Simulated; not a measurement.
**Molecular dynamics of ClFH4OW**

Input file:

```yaml
crystal:
  periodic: [false, false, false]
  atoms:
    - { symbol: W, position_ang: [-0.026889, -0.158926, -0.038193] }
    - { symbol: Cl, position_ang: [0.56289, -0.375011, 2.19551] }
    - { symbol: H, position_ang: [1.246955, 0.951348, 0.032751] }
    - { symbol: H, position_ang: [-0.199003, 1.516307, 0.235449] }
    - { symbol: H, position_ang: [-1.60486, 0.392019, 0.02181] }
    - { symbol: F, position_ang: [-0.520074, -2.013307, -0.030793] }
    - { symbol: O, position_ang: [0.242964, -0.0687, -1.839782] }
    - { symbol: H, position_ang: [0.825817, 0.418669, -2.403853] }
basis:
  gaussian: { orbitals: def2-mTZVP }
hamiltonian:
  xc: hf
md:
  timestep: 2.0
  n_steps: 40
  ensemble: nvt_nose_hoover
  temperature: 300.0
  initial_velocities: maxwell_boltzmann
  seed: 909499
  nose_hoover: { tau: 100.0, chain_length: 5 }
```

Command:

```bash
$ dft run input.yaml --threads 2 --pin off --max-ram 3072MiB --backend cpu --events-out ev --progress --plain --runs-dir out
```

It starts from a relaxed structure.

Output, in part (one step line in 2, the closing report, with atoms numbered from 0):

```
md step     0: t =     0.00 fs  T =   300.0 K  F+E_penalty+E_count = -19118.41487356 eV  E_kin = 0.232668 eV  conserved = -19118.18220556 eV  (45 SCF iters)
md step     2: t =     4.00 fs  T =   187.0 K  F+E_penalty+E_count = -19118.29521003 eV  E_kin = 0.145055 eV  conserved = -19118.15018911 eV  (49 SCF iters)
md step     4: t =     8.00 fs  T =   199.7 K  F+E_penalty+E_count = -19118.30640541 eV  E_kin = 0.154913 eV  conserved = -19118.15171207 eV  (48 SCF iters)
md step     6: t =    12.00 fs  T =   100.6 K  F+E_penalty+E_count = -19118.22525092 eV  E_kin = 0.078041 eV  conserved = -19118.14771760 eV  (47 SCF iters)
md step     8: t =    16.00 fs  T =   169.9 K  F+E_penalty+E_count = -19118.28543312 eV  E_kin = 0.131742 eV  conserved = -19118.15470340 eV  (47 SCF iters)
md step    10: t =    20.00 fs  T =   111.4 K  F+E_penalty+E_count = -19118.23704986 eV  E_kin = 0.086362 eV  conserved = -19118.15228571 eV  (49 SCF iters)
md step    12: t =    24.00 fs  T =   191.5 K  F+E_penalty+E_count = -19118.32543314 eV  E_kin = 0.148501 eV  conserved = -19118.17941647 eV  (45 SCF iters)
md step    14: t =    28.00 fs  T =   126.8 K  F+E_penalty+E_count = -19118.26427708 eV  E_kin = 0.098314 eV  conserved = -19118.16944389 eV  (49 SCF iters)
md step    16: t =    32.00 fs  T =   162.2 K  F+E_penalty+E_count = -19118.27476277 eV  E_kin = 0.125817 eV  conserved = -19118.15379198 eV  (46 SCF iters)
md step    18: t =    36.00 fs  T =    99.1 K  F+E_penalty+E_count = -19118.20645851 eV  E_kin = 0.076888 eV  conserved = -19118.13563669 eV  (49 SCF iters)
md step    20: t =    40.00 fs  T =   176.1 K  F+E_penalty+E_count = -19118.28662178 eV  E_kin = 0.136584 eV  conserved = -19118.15794366 eV  (46 SCF iters)
md step    22: t =    44.00 fs  T =   159.6 K  F+E_penalty+E_count = -19118.26928665 eV  E_kin = 0.123743 eV  conserved = -19118.15546174 eV  (49 SCF iters)
md step    24: t =    48.00 fs  T =   180.7 K  F+E_penalty+E_count = -19118.28669189 eV  E_kin = 0.140148 eV  conserved = -19118.15911680 eV  (47 SCF iters)
md step    26: t =    52.00 fs  T =   152.4 K  F+E_penalty+E_count = -19118.27260206 eV  E_kin = 0.118195 eV  conserved = -19118.16910438 eV  (49 SCF iters)
md step    28: t =    56.00 fs  T =   155.9 K  F+E_penalty+E_count = -19118.27727274 eV  E_kin = 0.120927 eV  conserved = -19118.17381726 eV  (46 SCF iters)
md step    30: t =    60.00 fs  T =   142.6 K  F+E_penalty+E_count = -19118.24398088 eV  E_kin = 0.110596 eV  conserved = -19118.15315740 eV  (48 SCF iters)
md step    32: t =    64.00 fs  T =    75.9 K  F+E_penalty+E_count = -19118.16525618 eV  E_kin = 0.058835 eV  conserved = -19118.12891372 eV  (47 SCF iters)
md step    34: t =    68.00 fs  T =   111.4 K  F+E_penalty+E_count = -19118.21272262 eV  E_kin = 0.086428 eV  conserved = -19118.15068965 eV  (47 SCF iters)
md step    36: t =    72.00 fs  T =    95.0 K  F+E_penalty+E_count = -19118.20578720 eV  E_kin = 0.073649 eV  conserved = -19118.15947565 eV  (47 SCF iters)
md step    38: t =    76.00 fs  T =   192.0 K  F+E_penalty+E_count = -19118.28854927 eV  E_kin = 0.148896 eV  conserved = -19118.17019711 eV  (48 SCF iters)
md step    40: t =    80.00 fs  T =   136.0 K  F+E_penalty+E_count = -19118.22888352 eV  E_kin = 0.105465 eV  conserved = -19118.15812956 eV  (48 SCF iters)
Total energy: -19118.22888352 eV, -702.5819526684 hartree
Atom 0 at    -0.047444    -0.156482    -0.026115 Å, force     1.821547     0.292539    -0.571608 eV/Å
Atom 1 at     0.625203    -0.347801     2.204717 Å, force    -0.282959    -0.033316    -0.604120 eV/Å
Atom 2 at     1.269222     1.055005    -0.012760 Å, force    -1.123441    -0.852170     0.127491 eV/Å
Atom 3 at    -0.092623     1.580444     0.115391 Å, force    -0.211798    -0.317253    -0.042370 eV/Å
Atom 4 at    -1.633190     0.389427     0.022303 Å, force     0.088196     0.127023    -0.000908 eV/Å
Atom 5 at    -0.529814    -2.032246    -0.159301 Å, force    -0.026098     0.707668     0.279831 eV/Å
Atom 6 at     0.330855    -0.138858    -1.844991 Å, force     0.655463     0.563995     0.460500 eV/Å
Atom 7 at     1.071489     0.321288    -2.260543 Å, force    -0.920910    -0.488486     0.351184 eV/Å
Dipole moment:     0.361898     0.615275    -0.424600 e Å
```

All steps were run. The conserved energy wandered by up to 6.7 meV per atom (net 3.0 meV per atom), which is poor conservation. The mean temperature of the second half is 53 % below the set value. A step of 2 fs is long for free X–H stretches (periods near 10 fs) and can bias their spread and the temperature. A run of 0.08 ps of so small a system gives no equilibrium averages.

The same pairs are bonded in the first frame and the last. Pairs count as bonded within 1.25 times the sum of covalent radii (0.12 Å more for H–H).

Last frame:

```xyz
8
Properties=species:S:1:pos:R:3
W -0.047 -0.157 -0.026
Cl 0.625 -0.348 2.205
H 1.269 1.055 -0.013
H -0.093 1.580 0.115
H -1.633 0.389 0.022
F -0.530 -2.032 -0.159
O 0.331 -0.139 -1.845
H 1.071 0.321 -2.260
```

The run took 75 s on 2 threads of Arm Neoverse V1, with other jobs on the host, peak memory 0.24 GiB.
